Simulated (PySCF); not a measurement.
## C₆ coefficients of unlike pairs at PBE

Calculated with PySCF 2.14 from the dipole response of each species, C₆(A,B) = (3/π) ∫ α_A(iu) α_B(iu) du, in atomic units, from isotropic polarisabilities. For ions this is the dispersion term alone; charge-induced terms of lower order in 1/R come first.

```
species                configuration                                        basis      relativity  α (bohr³)  C₆ (like pair)
    Sb⁺       [Kr] 4d10 5s2 5p2 (3P)                 aug-cc-pVQZ-DK3 (9s8p6d3f2g)   spin-free X2C      25.44           206.8
   As²⁺       [Ar] 3d10 4s2 4p1 (2P)      aug-cc-pVTZ-PP with ECP10MDF (6s5p4d2f)  core potential      10.19           43.45
    Rn⁺  [Xe] 4f14 5d10 6s2 6p5 (2P)  aug-cc-pV5Z-PP with ECP60MDF (8s8p6d4f3g2h)  core potential      22.59           229.4
   Mn³⁺                [Ar] 3d4 (5D)                  aug-cc-pwCVTZ (10s9p7d4f3g)            none      2.064           5.160
```

Estimate C₆ for As²⁺ with Sb⁺.

The integral gives 94.22. The combination rule 2 C_A C_B / (C_A α_B/α_A + C_B α_A/α_B) gives 93.93 and the geometric mean 94.78.

No spin-orbit coupling is included.

The other pairs:

```tsv
pair	C₆
Rn⁺, Sb⁺	215.2
Mn³⁺, As²⁺	13.04
Rn⁺, As²⁺	99.56
Mn³⁺, Sb⁺	27.43
Mn³⁺, Rn⁺	31.10
```
